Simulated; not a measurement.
Program: an electronic-structure code.

Input file:

```yaml
crystal:
  periodic: [false, false, false]
  atoms:
    - { symbol: Al, position_ang: [-0.064029, 0.439362, 0.13123] }
    - { symbol: C, position_ang: [1.86354, 0.176528, 0.345904] }
    - { symbol: C, position_ang: [-1.075443, 0.333727, -1.540189] }
    - { symbol: F, position_ang: [-0.891188, 1.024382, 1.464978] }
    - { symbol: H, position_ang: [-1.599769, -1.121235, 2.426511] }
    - { symbol: Br, position_ang: [-1.178749, -2.243198, 1.679576] }
    - { symbol: H, position_ang: [2.239496, -0.667473, -0.240338] }
    - { symbol: H, position_ang: [2.139643, 0.0104, 1.390656] }
    - { symbol: H, position_ang: [2.410921, 1.063527, 0.006139] }
    - { symbol: H, position_ang: [-2.145901, 0.200793, -1.361726] }
    - { symbol: H, position_ang: [-0.960579, 1.262033, -2.112087] }
    - { symbol: H, position_ang: [-0.737944, -0.478744, -2.190552] }
magnetization:
  spin_polarized: true
basis:
  gaussian: { orbitals: def2-SVP }
hamiltonian:
  xc: hf
neb:
  order_check: false
  images: 9
  f_tol: 0.03
  max_iterations: 8
  spring: 20.0
  final_atoms:
    - { symbol: H, position_ang: [-0.99449686, -0.53082246, -1.96633768] }
    - { symbol: H, position_ang: [-0.7699034, 1.21516659, -1.74542489] }
    - { symbol: H, position_ang: [-2.39183277, 0.53329211, -1.87508662] }
    - { symbol: H, position_ang: [2.08166516, -0.14205333, -0.35108454] }
    - { symbol: H, position_ang: [1.51412475, 0.5718283, 1.18707282] }
    - { symbol: H, position_ang: [3.06773019, -0.27993947, 1.12115684] }
    - { symbol: Br, position_ang: [-2.10170036, -1.78710547, 1.45734059] }
    - { symbol: H, position_ang: [1.56136098, -1.20584025, 0.98525348] }
    - { symbol: F, position_ang: [-1.15244418, 1.39627909, 1.4701947] }
    - { symbol: C, position_ang: [-1.38983313, 0.35884205, -1.47056145] }
    - { symbol: C, position_ang: [2.04941828, -0.26352155, 0.73265357] }
    - { symbol: Al, position_ang: [-1.47409066, 0.13397638, 0.45492518] }
  initial_path: idpp
```

Launched with:

```bash
$ dft run input.yaml --threads 4 --pin off --max-ram 5120MiB --backend cpu --events-out ev --progress --plain --runs-dir out
```

Task: Does this input run?

Result: The program refused the input.

```
Error: 10 input errors — fix all and re-run
  1. invalid value for `neb.final_atoms`: atom 0 is H but atom 0 of crystal.atoms is Al — the final endpoint must list the same atoms in the same order
  2. invalid value for `neb.final_atoms`: atom 1 is H but atom 1 of crystal.atoms is C — the final endpoint must list the same atoms in the same order
  3. invalid value for `neb.final_atoms`: atom 2 is H but atom 2 of crystal.atoms is C — the final endpoint must list the same atoms in the same order
  4. invalid value for `neb.final_atoms`: atom 3 is H but atom 3 of crystal.atoms is F — the final endpoint must list the same atoms in the same order
  5. invalid value for `neb.final_atoms`: atom 5 is H but atom 5 of crystal.atoms is Br — the final endpoint must list the same atoms in the same order
  6. invalid value for `neb.final_atoms`: atom 6 is Br but atom 6 of crystal.atoms is H — the final endpoint must list the same atoms in the same order
  7. invalid value for `neb.final_atoms`: atom 8 is F but atom 8 of crystal.atoms is H — the final endpoint must list the same atoms in the same order
  8. invalid value for `neb.final_atoms`: atom 9 is C but atom 9 of crystal.atoms is H — the final endpoint must list the same atoms in the same order
  9. invalid value for `neb.final_atoms`: atom 10 is C but atom 10 of crystal.atoms is H — the final endpoint must list the same atoms in the same order
 10. invalid value for `neb.final_atoms`: atom 11 is Al but atom 11 of crystal.atoms is H — the final endpoint must list the same atoms in the same order
```

Cost: the run behind this (12 atoms in its input) lasted 0.04 s of wall time on 4 threads of Arm Neoverse N1. The host was shared, so the time is rough. The program was a development build.
